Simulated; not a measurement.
The numbers below are computed, except where a source is named.
Isoelectronic series with 7 electrons, all held in the configuration [He] 2s2 2p3, which need not be the ground one along the series. Code: a radial shooting solver on a logarithmic mesh with Libxc functionals. Model: Dirac Kohn-Sham, PBEsol, spin-unpolarised, spherical densities, finite nucleus; open shells fill j = l - 1/2 first; Fermi nuclear charge, rms radius of each element as measured or else 0.836 A^(1/3) + 0.57 fm. Total energies (hartree) and orbital eigenvalues (Ry) (* marks an orbital that is empty in some or all of the ions):

ion,E (hartree),3p3/2*,3p1/2*,3s1/2*,2p3/2,2p1/2,2s1/2,1s1/2
Cs48+,-4880.5683,-272.5420,-280.5062,-285.7648,-632.3693,-660.8751,-676.6648,-2930.432
Nd53+,-5884.4875,-331.4654,-343.2241,-349.1491,-766.0094,-807.8321,-825.6233,-3539.143
Tb58+,-6999.5982,-396.3869,-413.2595,-419.8927,-912.8183,-972.5074,-992.4467,-4215.464
Yb63+,-8232.9965,-467.3972,-491.0449,-498.4314,-1072.936,-1156.204,-1178.452,-4963.552
Re68+,-9593.4155,-544.5962,-577.1005,-585.2946,-1246.516,-1360.504,-1385.254,-5788.560
Hg73+,-11091.1577,-628.0945,-672.0555,-681.1104,-1433.728,-1587.338,-1614.785,-6696.476
At78+,-12738.9678,-718.0128,-776.6790,-786.6469,-1634.755,-1839.094,-1869.436,-7694.713
Th83+,-14551.8670,-814.4838,-891.9194,-902.8161,-1849.796,-2118.754,-2152.068,-8791.785
Am88+,-16549.9492,-917.6503,-1018.971,-1030.799,-2079.062,-2430.127,-2466.452,-9999.329

Run times: 9 timed runs behind this took 0.04 to 0.1 s of wall time each (median 0.08 s), on one thread (processor not recorded).
